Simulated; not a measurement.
# Molecular dynamics of BH7O2Si

The input (input.yaml):

```yaml
crystal:
  periodic: [false, false, false]
  atoms:
    - { symbol: B, position_ang: [0.150746, 0.18272, 0.333552] }
    - { symbol: O, position_ang: [-0.744391, -0.738767, 1.196747] }
    - { symbol: H, position_ang: [-1.583558, -0.928489, 0.755727] }
    - { symbol: H, position_ang: [1.315374, -0.149151, 0.375997] }
    - { symbol: H, position_ang: [-0.342056, 0.434208, -0.7459] }
    - { symbol: O, position_ang: [-0.139805, 1.347201, 1.380893] }
    - { symbol: Si, position_ang: [0.915742, 2.448062, 2.113995] }
    - { symbol: H, position_ang: [2.09578, 1.74817, 2.692363] }
    - { symbol: H, position_ang: [1.353427, 3.430071, 1.087968] }
    - { symbol: H, position_ang: [0.147687, 3.128932, 3.190504] }
    - { symbol: H, position_ang: [-0.734447, 0.387942, 1.759955] }
basis:
  gaussian: { orbitals: def2-SVP }
hamiltonian:
  xc: b3lyp
md:
  timestep: 0.5
  n_steps: 200
  ensemble: nve
  temperature: 100.0
  initial_velocities: maxwell_boltzmann
  seed: 6532
```

Command:

```bash
$ dft run input.yaml --threads 2 --pin off --max-ram 3072MiB --backend cpu --events-out ev --progress --plain --runs-dir out
```

It starts at the highest image of a converged band, a first-order saddle point between two minima.

Output, in part (one step line in 4, the closing report, with atoms numbered from 0):

```
md step     0: t =     0.00 fs  T =   100.0 K  F+E_penalty+E_count = -12757.73524963 eV  E_kin = 0.116334 eV  conserved = -12757.61891563 eV  (24 SCF iters)
md step     4: t =     2.00 fs  T =    77.2 K  F+E_penalty+E_count = -12757.70842832 eV  E_kin = 0.089783 eV  conserved = -12757.61864514 eV  (22 SCF iters)
md step     8: t =     4.00 fs  T =    52.8 K  F+E_penalty+E_count = -12757.67994892 eV  E_kin = 0.061416 eV  conserved = -12757.61853284 eV  (22 SCF iters)
md step    12: t =     6.00 fs  T =    50.6 K  F+E_penalty+E_count = -12757.67749188 eV  E_kin = 0.058813 eV  conserved = -12757.61867889 eV  (30 SCF iters)
md step    16: t =     8.00 fs  T =    46.0 K  F+E_penalty+E_count = -12757.67216283 eV  E_kin = 0.053482 eV  conserved = -12757.61868096 eV  (30 SCF iters)
md step    20: t =    10.00 fs  T =    40.2 K  F+E_penalty+E_count = -12757.66527026 eV  E_kin = 0.046811 eV  conserved = -12757.61845921 eV  (29 SCF iters)
md step    24: t =    12.00 fs  T =    70.1 K  F+E_penalty+E_count = -12757.70004356 eV  E_kin = 0.081510 eV  conserved = -12757.61853367 eV  (30 SCF iters)
md step    28: t =    14.00 fs  T =   123.3 K  F+E_penalty+E_count = -12757.76228577 eV  E_kin = 0.143490 eV  conserved = -12757.61879614 eV  (30 SCF iters)
md step    32: t =    16.00 fs  T =   156.6 K  F+E_penalty+E_count = -12757.80089213 eV  E_kin = 0.182128 eV  conserved = -12757.61876373 eV  (29 SCF iters)
md step    36: t =    18.00 fs  T =   175.1 K  F+E_penalty+E_count = -12757.82233832 eV  E_kin = 0.203717 eV  conserved = -12757.61862137 eV  (25 SCF iters)
md step    40: t =    20.00 fs  T =   204.4 K  F+E_penalty+E_count = -12757.85644251 eV  E_kin = 0.237734 eV  conserved = -12757.61870868 eV  (29 SCF iters)
md step    44: t =    22.00 fs  T =   229.3 K  F+E_penalty+E_count = -12757.88561792 eV  E_kin = 0.266747 eV  conserved = -12757.61887105 eV  (29 SCF iters)
md step    48: t =    24.00 fs  T =   225.0 K  F+E_penalty+E_count = -12757.88041821 eV  E_kin = 0.261772 eV  conserved = -12757.61864623 eV  (29 SCF iters)
md step    52: t =    26.00 fs  T =   229.7 K  F+E_penalty+E_count = -12757.88572690 eV  E_kin = 0.267219 eV  conserved = -12757.61850811 eV  (29 SCF iters)
md step    56: t =    28.00 fs  T =   268.6 K  F+E_penalty+E_count = -12757.93118951 eV  E_kin = 0.312496 eV  conserved = -12757.61869383 eV  (29 SCF iters)
md step    60: t =    30.00 fs  T =   309.9 K  F+E_penalty+E_count = -12757.97937797 eV  E_kin = 0.360570 eV  conserved = -12757.61880823 eV  (29 SCF iters)
md step    64: t =    32.00 fs  T =   334.4 K  F+E_penalty+E_count = -12758.00766964 eV  E_kin = 0.389038 eV  conserved = -12757.61863214 eV  (22 SCF iters)
md step    68: t =    34.00 fs  T =   369.2 K  F+E_penalty+E_count = -12758.04819270 eV  E_kin = 0.429521 eV  conserved = -12757.61867120 eV  (28 SCF iters)
md step    72: t =    36.00 fs  T =   406.2 K  F+E_penalty+E_count = -12758.09150647 eV  E_kin = 0.472579 eV  conserved = -12757.61892699 eV  (29 SCF iters)
md step    76: t =    38.00 fs  T =   401.2 K  F+E_penalty+E_count = -12758.08555183 eV  E_kin = 0.466737 eV  conserved = -12757.61881470 eV  (29 SCF iters)
md step    80: t =    40.00 fs  T =   372.0 K  F+E_penalty+E_count = -12758.05130868 eV  E_kin = 0.432764 eV  conserved = -12757.61854444 eV  (29 SCF iters)
md step    84: t =    42.00 fs  T =   364.7 K  F+E_penalty+E_count = -12758.04297199 eV  E_kin = 0.424328 eV  conserved = -12757.61864397 eV  (28 SCF iters)
md step    88: t =    44.00 fs  T =   368.9 K  F+E_penalty+E_count = -12758.04783612 eV  E_kin = 0.429112 eV  conserved = -12757.61872425 eV  (29 SCF iters)
md step    92: t =    46.00 fs  T =   365.8 K  F+E_penalty+E_count = -12758.04421708 eV  E_kin = 0.425499 eV  conserved = -12757.61871760 eV  (29 SCF iters)
md step    96: t =    48.00 fs  T =   365.0 K  F+E_penalty+E_count = -12758.04307073 eV  E_kin = 0.424612 eV  conserved = -12757.61845913 eV  (29 SCF iters)
md step   100: t =    50.00 fs  T =   402.8 K  F+E_penalty+E_count = -12758.08740474 eV  E_kin = 0.468631 eV  conserved = -12757.61877416 eV  (30 SCF iters)
md step   104: t =    52.00 fs  T =   429.9 K  F+E_penalty+E_count = -12758.11900146 eV  E_kin = 0.500148 eV  conserved = -12757.61885331 eV  (29 SCF iters)
md step   108: t =    54.00 fs  T =   426.1 K  F+E_penalty+E_count = -12758.11436040 eV  E_kin = 0.495664 eV  conserved = -12757.61869664 eV  (29 SCF iters)
md step   112: t =    56.00 fs  T =   421.3 K  F+E_penalty+E_count = -12758.10873134 eV  E_kin = 0.490115 eV  conserved = -12757.61861601 eV  (29 SCF iters)
md step   116: t =    58.00 fs  T =   429.6 K  F+E_penalty+E_count = -12758.11855921 eV  E_kin = 0.499811 eV  conserved = -12757.61874864 eV  (28 SCF iters)
md step   120: t =    60.00 fs  T =   425.6 K  F+E_penalty+E_count = -12758.11395718 eV  E_kin = 0.495128 eV  conserved = -12757.61882912 eV  (28 SCF iters)
md step   124: t =    62.00 fs  T =   403.9 K  F+E_penalty+E_count = -12758.08842009 eV  E_kin = 0.469910 eV  conserved = -12757.61850959 eV  (29 SCF iters)
md step   128: t =    64.00 fs  T =   415.6 K  F+E_penalty+E_count = -12758.10208341 eV  E_kin = 0.483462 eV  conserved = -12757.61862142 eV  (24 SCF iters)
md step   132: t =    66.00 fs  T =   445.3 K  F+E_penalty+E_count = -12758.13686506 eV  E_kin = 0.518071 eV  conserved = -12757.61879374 eV  (29 SCF iters)
md step   136: t =    68.00 fs  T =   456.5 K  F+E_penalty+E_count = -12758.14987009 eV  E_kin = 0.531054 eV  conserved = -12757.61881631 eV  (30 SCF iters)
md step   140: t =    70.00 fs  T =   449.4 K  F+E_penalty+E_count = -12758.14130794 eV  E_kin = 0.522753 eV  conserved = -12757.61855492 eV  (22 SCF iters)
md step   144: t =    72.00 fs  T =   461.0 K  F+E_penalty+E_count = -12758.15508779 eV  E_kin = 0.536350 eV  conserved = -12757.61873787 eV  (29 SCF iters)
md step   148: t =    74.00 fs  T =   466.5 K  F+E_penalty+E_count = -12758.16157366 eV  E_kin = 0.542755 eV  conserved = -12757.61881835 eV  (28 SCF iters)
md step   152: t =    76.00 fs  T =   446.2 K  F+E_penalty+E_count = -12758.13782055 eV  E_kin = 0.519053 eV  conserved = -12757.61876774 eV  (28 SCF iters)
md step   156: t =    78.00 fs  T =   418.1 K  F+E_penalty+E_count = -12758.10479976 eV  E_kin = 0.486343 eV  conserved = -12757.61845688 eV  (27 SCF iters)
md step   160: t =    80.00 fs  T =   429.5 K  F+E_penalty+E_count = -12758.11835253 eV  E_kin = 0.499636 eV  conserved = -12757.61871661 eV  (28 SCF iters)
md step   164: t =    82.00 fs  T =   443.9 K  F+E_penalty+E_count = -12758.13525806 eV  E_kin = 0.516462 eV  conserved = -12757.61879563 eV  (29 SCF iters)
md step   168: t =    84.00 fs  T =   441.3 K  F+E_penalty+E_count = -12758.13201018 eV  E_kin = 0.513354 eV  conserved = -12757.61865632 eV  (28 SCF iters)
md step   172: t =    86.00 fs  T =   444.0 K  F+E_penalty+E_count = -12758.13513603 eV  E_kin = 0.516510 eV  conserved = -12757.61862604 eV  (28 SCF iters)
md step   176: t =    88.00 fs  T =   457.6 K  F+E_penalty+E_count = -12758.15112024 eV  E_kin = 0.532348 eV  conserved = -12757.61877187 eV  (28 SCF iters)
md step   180: t =    90.00 fs  T =   455.3 K  F+E_penalty+E_count = -12758.14850840 eV  E_kin = 0.529651 eV  conserved = -12757.61885783 eV  (29 SCF iters)
md step   184: t =    92.00 fs  T =   426.3 K  F+E_penalty+E_count = -12758.11449840 eV  E_kin = 0.495921 eV  conserved = -12757.61857750 eV  (28 SCF iters)
md step   188: t =    94.00 fs  T =   417.2 K  F+E_penalty+E_count = -12758.10389412 eV  E_kin = 0.485305 eV  conserved = -12757.61858945 eV  (29 SCF iters)
md step   192: t =    96.00 fs  T =   430.0 K  F+E_penalty+E_count = -12758.11903439 eV  E_kin = 0.500268 eV  conserved = -12757.61876632 eV  (28 SCF iters)
md step   196: t =    98.00 fs  T =   430.0 K  F+E_penalty+E_count = -12758.11907343 eV  E_kin = 0.500276 eV  conserved = -12757.61879729 eV  (29 SCF iters)
md step   200: t =   100.00 fs  T =   413.6 K  F+E_penalty+E_count = -12758.09974257 eV  E_kin = 0.481174 eV  conserved = -12757.61856858 eV  (24 SCF iters)
Total energy: -12758.10003145 eV, -468.8515284049 hartree
Atom 0 at     0.125629    -0.790522     0.097437 Å, force     0.033858    -0.155093     0.171205 eV/Å
Atom 1 at    -0.867195    -1.416317     0.774631 Å, force     0.328985     0.069474     0.019368 eV/Å
Atom 2 at    -1.751493    -1.386548     0.400653 Å, force    -0.168536     0.179550    -0.264766 eV/Å
Atom 3 at     1.216853    -0.919839     0.603629 Å, force    -0.010212     0.118844    -0.048340 eV/Å
Atom 4 at    -0.017421    -0.187149    -0.948848 Å, force    -0.209415    -0.130806     0.156666 eV/Å
Atom 5 at    -0.411304     2.156861     1.760372 Å, force     0.185359    -0.155513     0.934755 eV/Å
Atom 6 at     1.109412     2.752928     2.216516 Å, force     0.082120     0.102138    -0.216718 eV/Å
Atom 7 at     2.084409     1.622199     2.372015 Å, force    -0.098056     0.115983     0.220759 eV/Å
Atom 8 at     1.588654     3.536763     1.026339 Å, force    -0.160449     0.071644     0.383016 eV/Å
Atom 9 at     1.070787     3.586800     3.519727 Å, force    -0.033147    -0.430501    -0.769176 eV/Å
Atom 10 at    -0.807893     1.645653     2.495530 Å, force     0.049493     0.214280    -0.586768 eV/Å
Dipole moment:    -0.336453    -0.038019     0.170444 e Å
```

The run went to its last step. The conserved energy stayed within 0.045 meV per atom of its start (net change 0.032 meV per atom), so the integration is sound. The system heated up, since it started high on the potential surface and ran downhill. A run of 0.1 ps of so small a system gives no equilibrium averages. The orbitals stay closed-shell, which can raise the energy where a bond breaks towards radicals; this wasn't checked here.

The step under study would form B1–O6, O2–H11 and break B1–O2, O6–H11. These pairs go: B1–O6 1.59 → 3.43 Å, O2–H11 1.26 → 3.51 Å, B1–O2 1.55 → 1.35 Å, O6–H11 1.19 → 0.98 Å. In the last frame they stand as before the step (other bonds may differ from the relaxed reactants and products). It ends as BH3O + H4OSi. Pairs count as bonded within 1.25 times the sum of covalent radii (0.12 Å more for H–H).

Last frame:

```xyz
11
Properties=species:S:1:pos:R:3
B 0.126 -0.790 0.097
O -0.867 -1.416 0.775
H -1.752 -1.387 0.401
H 1.217 -0.920 0.604
H -0.017 -0.187 -0.949
O -0.411 2.157 1.760
Si 1.109 2.753 2.216
H 2.084 1.622 2.372
H 1.589 3.537 1.026
H 1.071 3.587 3.520
H -0.808 1.646 2.495
```

Run time: 3.2 min on 2 threads of AMD EPYC 9R45 96-Core Processor (Zen 5), on a shared host, peak memory 0.2 GiB.
